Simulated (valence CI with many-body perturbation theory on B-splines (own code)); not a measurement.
## Mc84+: electric-dipole lines

Calculated by configuration interaction combined with many-body perturbation theory (CI+MBPT): three valence electrons over a frozen Dirac-Fock core [Ar] 3d10, a basis of 11 s, 11 p, 10 d, 8 f, 5 g, 2 h functions for each j, with the one-electron correlation potential Σ1 (screened to all orders), the two-electron term Σ2, the three-electron term Σ3, Breit, model QED; selected single and double excitations, second order for the rest, scaled by the run's own slope (own B-spline code, finite nucleus).

No measured spectrum was set against this ion. As an estimate, large intervals hold to a few tenths of a per cent, small ones and those within an open d or f shell to about a per cent. The list stops below the first excitations out of the core. The start configuration was taken from a lighter ion of the sequence.

Lines 51 to 100 of 600 in falling wavelength, among levels below 27297 × 10³ cm⁻¹, chosen from the strongest by gf and those to the six lowest levels. Wavelengths and rates use the calculated energies. Electric multipoles are in the length gauge, E1 and E2 with the static RPA response of the core. Weak lines are less certain than strong ones. Lines between different terms over intervals too small for the method are left out, as are lines whose strength nearly cancels. The highest levels of a list are the least certain.

Levels are named by their leading jj configuration (3d3/2^4 stands for four electrons in 3d with j = 3/2), which in mixed levels can hold well under half, so a name can repeat and another be missing. Letters in brackets count levels of one name in rising energy.

```tsv
λ vac (nm)	Upper	Lower	A (s⁻¹)	S (a.u.) with core polarisation	S without
5.718	(4p1/2 4p3/2 4d3/2) J=1/2 [a]	(4s 4p3/2 4d3/2) J=3/2 [a]	1.74e+10	3.20e-03	3.36e-03
5.712	(4p1/2 4p3/2 4d3/2) J=3/2 [b]	(4s 4p3/2 4d3/2) J=3/2 [b]	3.32e+10	1.22e-02	1.28e-02
5.709	(4p1/2 4p3/2 4d5/2) J=5/2 [a]	(4s 4p3/2 4d5/2) J=3/2 [a]	5.25e+10	2.89e-02	3.03e-02
5.704	(4p1/2^2 4p3/2) J=3/2	(4s 4p1/2 4p3/2) J=3/2 [b]	5.84e+10	2.14e-02	2.24e-02
5.690	(4s 4p1/2^2) J=1/2	(4s^2 4p1/2) J=1/2	1.23e+11	2.24e-02	2.35e-02
5.673	(4s 4p1/2 4d5/2) J=3/2	(4s^2 4d5/2) J=5/2	7.68e+10	2.77e-02	2.90e-02
5.643	(4p1/2^2 4d5/2) J=5/2	(4s 4p1/2 4d5/2) J=3/2	5.85e+10	3.11e-02	3.27e-02
5.642	(4s 4p1/2 4d3/2) J=3/2 [b]	(4s^2 4d3/2) J=3/2	5.37e+10	1.90e-02	2.00e-02
5.628	(4p1/2 4p3/2 4d3/2) J=1/2 [b]	(4s 4p3/2 4d3/2) J=3/2 [b]	3.30e+10	5.80e-03	6.09e-03
5.598	(4p1/2 4p3/2 4d5/2) J=3/2 [b]	(4s 4p3/2 4d5/2) J=1/2	5.55e+10	1.92e-02	2.02e-02
5.598	(4p1/2^2 4f5/2) J=5/2	(4s 4p1/2 4f5/2) J=3/2	7.32e+10	3.80e-02	3.99e-02
5.594	(4p1/2 4p3/2 4d5/2) J=1/2	(4s 4p3/2 4d5/2) J=1/2	1.45e+10	2.51e-03	2.64e-03
5.589	(4p1/2 4d3/2^2) J=3/2	(4s 4d3/2^2) J=5/2	9.72e+10	3.35e-02	3.51e-02
5.583	(4p1/2^2 4f5/2) J=5/2	(4s 4p1/2 4f5/2) J=5/2 [b]	8.53e+10	4.40e-02	4.61e-02
5.579	(4p1/2^2 4d5/2) J=5/2	(4s 4p1/2 4d5/2) J=5/2 [b]	7.50e+10	3.86e-02	4.05e-02
5.579	(4p1/2 4p3/2 4d5/2) J=5/2 [b]	(4s 4p3/2 4d5/2) J=7/2 [b]	4.21e+10	2.17e-02	2.27e-02
5.578	(4p1/2 4p3/2 4d3/2) J=7/2	(4s 4p3/2 4d3/2) J=5/2 [a]	1.90e+10	1.30e-02	1.36e-02
5.561	(4p1/2 4p3/2^2) J=1/2	(4s 4p3/2^2) J=1/2	1.19e+11	2.03e-02	2.13e-02
5.548	(4p1/2 4p3/2 4d5/2) J=7/2 [b]	(4s 4p3/2 4d5/2) J=7/2 [b]	2.07e+10	1.39e-02	1.46e-02
5.537	(4p1/2^2 4f7/2) J=7/2	(4s 4p1/2 4f7/2) J=5/2	1.04e+11	7.00e-02	7.32e-02
5.471	(4p1/2 4p3/2 4d5/2) J=3/2 [a]	(4s 4p3/2 4d5/2) J=5/2 [a]	1.07e+11	3.46e-02	3.63e-02
5.468	(4s 4p1/2 4p3/2) J=3/2 [b]	(4s^2 4p3/2) J=3/2	8.06e+10	2.60e-02	2.72e-02
5.465	(4p1/2^2 4f7/2) J=7/2	(4s 4p1/2 4f7/2) J=7/2 [b]	1.01e+11	6.52e-02	6.84e-02
5.416	(4p1/2 4p3/2 4d5/2) J=5/2 [a]	(4s 4p3/2 4d5/2) J=5/2 [a]	6.22e+10	2.93e-02	3.07e-02
5.391	(4s 4p1/2 4p3/2) J=1/2	(4s^2 4p3/2) J=3/2	8.61e+10	1.33e-02	1.40e-02
5.367	(4p1/2^2 4f5/2) J=5/2	(4s 4p1/2 4f5/2) J=7/2	1.57e+11	7.20e-02	7.55e-02
5.357	(4p1/2^2 4f7/2) J=7/2	(4s 4p1/2 4f7/2) J=9/2	1.49e+11	9.06e-02	9.49e-02
5.348	(4p1/2^2 4d3/2) J=3/2	(4s 4p1/2 4d3/2) J=5/2	1.68e+11	5.06e-02	5.31e-02
5.330	(4p1/2^2 4d5/2) J=5/2	(4s 4p1/2 4d5/2) J=7/2	1.52e+11	6.83e-02	7.16e-02
5.283	(4p1/2 4d3/2^2) J=3/2	(4s 4d3/2^2) J=3/2	3.91e+10	1.14e-02	1.19e-02
5.279	(4p1/2 4p3/2 4d5/2) J=7/2 [a]	(4s 4p3/2 4d5/2) J=9/2	1.20e+11	6.96e-02	7.31e-02
5.261	(4p1/2 4p3/2^2) J=3/2	(4s 4p3/2^2) J=5/2	1.29e+11	3.72e-02	3.90e-02
5.254	(4p1/2 4p3/2 4d5/2) J=5/2 [b]	(4s 4p3/2 4d5/2) J=7/2 [a]	7.34e+10	3.15e-02	3.31e-02
5.227	(4p1/2 4p3/2 4d5/2) J=7/2 [b]	(4s 4p3/2 4d5/2) J=7/2 [a]	4.56e+10	2.57e-02	2.69e-02
5.225	(4p1/2^2 4p3/2) J=3/2	(4s 4p1/2 4p3/2) J=5/2	1.75e+11	4.93e-02	5.17e-02
5.205	(4p1/2 4p3/2^2) J=5/2	(4s 4p3/2^2) J=5/2	8.41e+10	3.51e-02	3.68e-02
5.160	(4p1/2 4p3/2 4d5/2) J=9/2	(4s 4p3/2 4d5/2) J=9/2	7.83e+10	5.31e-02	5.57e-02
5.155	(4p1/2 4p3/2 4d3/2) J=5/2 [b]	(4s 4p3/2 4d3/2) J=7/2	1.30e+11	5.27e-02	5.53e-02
5.139	(4p1/2 4p3/2 4d5/2) J=3/2 [b]	(4s 4p3/2 4d5/2) J=3/2 [a]	1.41e+10	3.79e-03	3.98e-03
5.136	(4p1/2 4p3/2 4d5/2) J=1/2	(4s 4p3/2 4d5/2) J=3/2 [a]	2.83e+10	3.79e-03	3.97e-03
5.042	(4p1/2^2 4f5/2) J=5/2	(4s 4p1/2 4f5/2) J=5/2 [a]	2.17e+10	8.24e-03	8.64e-03
5.042	(4p1/2 4p3/2 4d5/2) J=7/2 [b]	(4s 4p3/2 4d5/2) J=5/2 [a]	6.63e+09	3.35e-03	3.51e-03
5.033	(4p1/2^2 4f7/2) J=7/2	(4s 4p1/2 4f7/2) J=7/2 [a]	1.03e+10	5.21e-03	5.46e-03
5.031	(4p1/2 4p3/2 4d3/2) J=3/2 [b]	(4s 4p3/2 4d3/2) J=5/2 [a]	8.36e+10	2.10e-02	2.20e-02
5.026	(4p1/2^2 4d5/2) J=5/2	(4s 4p1/2 4d5/2) J=5/2 [a]	1.96e+10	7.35e-03	7.71e-03
5.014	(4p1/2 4p3/2 4d3/2) J=3/2 [b]	(4s 4p3/2 4d3/2) J=1/2 [a]	1.83e+10	4.54e-03	4.76e-03
4.985	(4p1/2^2 4d3/2) J=3/2	(4s 4p1/2 4d3/2) J=3/2 [a]	5.37e+10	1.31e-02	1.37e-02
4.949	(4p1/2 4p3/2 4d3/2) J=1/2 [b]	(4s 4p3/2 4d3/2) J=1/2 [a]	2.17e+10	2.60e-03	2.72e-03
4.936	(4p1/2 4p3/2 4d3/2) J=1/2 [b]	(4s 4p3/2 4d3/2) J=3/2 [a]	7.06e+10	8.38e-03	8.78e-03
4.878	(4p1/2^2 4p3/2) J=3/2	(4s 4p1/2 4p3/2) J=3/2 [a]	4.50e+10	1.03e-02	1.08e-02
```

Run time: the calculation behind this needed 81 s on one thread of Arm Neoverse V1. The host was shared with other jobs, which can slow a run.
